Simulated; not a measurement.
Born–Oppenheimer molecular dynamics of C3H6LiO (11 atoms, charge 1, multiplicity 1). It starts from a relaxed structure.

Method: RKS B3LYP/STO-3G.

```
ensemble                      : NVE (velocity Verlet)
time step                     : 0.5 fs
steps asked                   : 500
starting velocities drawn for : 300 K
seed                          : 337408
```

First frame:

```xyz
11
Properties=species:S:1:pos:R:3
Li 0.027 -0.288 -3.193
C 0.537 -0.171 1.514
C -0.559 0.357 0.550
C -0.245 0.049 -1.021
O -1.598 0.962 0.855
H 0.663 -1.259 1.388
H 1.500 0.324 1.297
H 0.240 0.048 2.552
H -0.198 -1.060 -1.117
H -1.099 0.501 -1.579
H 0.731 0.538 -1.246
```

(1) How far do the bonds stretch over the last three quarters of this one trajectory? (Pairs bonded in most of those frames.)

Answers

(1) 
```json
{"bond": "Li1–C4", "mean (Å)": "2.223", "spread (Å)": "0.047", "shortest": "2.15", "longest": "2.36"}
{"bond": "C2–C3", "mean (Å)": "1.559", "spread (Å)": "0.030", "shortest": "1.51", "longest": "1.64"}
{"bond": "C2–H6", "mean (Å)": "1.104", "spread (Å)": "0.006", "shortest": "1.09", "longest": "1.12"}
{"bond": "C2–H7", "mean (Å)": "1.103", "spread (Å)": "0.008", "shortest": "1.09", "longest": "1.12"}
{"bond": "C2–H8", "mean (Å)": "1.103", "spread (Å)": "0.005", "shortest": "1.09", "longest": "1.11"}
{"bond": "C3–C4", "mean (Å)": "1.638", "spread (Å)": "0.040", "shortest": "1.55", "longest": "1.72"}
{"bond": "C3–O5", "mean (Å)": "1.241", "spread (Å)": "0.009", "shortest": "1.22", "longest": "1.26"}
{"bond": "C4–H9", "mean (Å)": "1.116", "spread (Å)": "0.022", "shortest": "1.07", "longest": "1.17"}
{"bond": "C4–H10", "mean (Å)": "1.119", "spread (Å)": "0.033", "shortest": "1.06", "longest": "1.18"}
{"bond": "C4–H11", "mean (Å)": "1.117", "spread (Å)": "0.023", "shortest": "1.07", "longest": "1.16"}
```

Mean temperature of the second half: 159 K. The conserved energy stayed within 0.2 meV per atom of its start (net change 0.051 meV per atom), so the integration is sound. The temperature averaged 0.53 of the 300 K drawn at the start: a run that starts near a minimum puts about half its kinetic energy into the potential. A run of 0.25 ps of so small a system gives no equilibrium averages. Limits of this set-up: minimal basis, the dipole of an ion depends on the origin.

Time of the run: 19 min on 1 thread of Intel(R) Xeon(R) Processor @ 2.70GHz, on a shared host, peak memory 0.094 GiB.
